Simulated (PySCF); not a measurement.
Structure with atom numbers: `[CH:1]#[N+:2][B@H-:3]([Br:4])[C:5]#[N:6]`; H(Xn) means a hydrogen on atom n.

Geometry: PBE0-D3(BJ)/def2-SVP; GIAO shifts from PySCF 2.14, gas phase, non-relativistic, averaged over equivalent atoms.

At PBE0/def2-TZVP (215 basis functions, 20 s wall time on 1 thread of an Arm Neoverse V2, shared host):
```
atoms  δ (ppm)
   C5    128.1
   C1    109.9
   N6    336.6
   N2    227.1
   B3    -21.6
  Br4      6.5
H(C1)     4.78
H(B3)     3.88
```

Referencing at the same level of theory: 13C (σ = 186.65 ppm) and 1H (σ = 31.48 ppm) vs TMS; 15N (σ = 265.93 ppm) against NH3; 11B (σ = 102.62 ppm) against BF3·OEt2; 79Br (σ = 2605.68 ppm) vs HBr.

Question: What do these become at LC-wPBE/pcSseg-2?

Answer: 
```tsv
atoms	δ at LC-wPBE/pcSseg-2	change
C5	138.6	+10.5
C1	118.5	+8.6
N6	339.7	+3.1
N2	229.1	+2.0
B3	-24.0	-2.4
Br4	-56.0	-62.5
H(C1)	4.54	-0.24
H(B3)	3.46	-0.42
```

Referencing at the same level of theory: 13C (188.30 ppm), 1H (31.32 ppm) against TMS; 15N (264.07 ppm) against NH3; 11B (98.95 ppm) vs BF3·OEt2; 79Br (2592.65 ppm) against HBr.

The largest change is at Br4 (bromine bonded to B). Cost: 271 basis functions, 44 s wall time on 1 thread of an Arm Neoverse V2, shared host.

Relativistic effects, spin–orbit coupling among them, are left out; they matter for Br and for the light atoms bonded to it. A carbon bonded to boron is broadened by the quadrupolar boron nucleus and is often missing from a measured spectrum. Experimental scales use liquid or dissolved standards, which lie at an offset from isolated NH3 (liquid NH3: subtract about 20 ppm). Unscaled 15N shifts of sp2 nitrogen often come out too high even then, by a few to some tens of ppm.
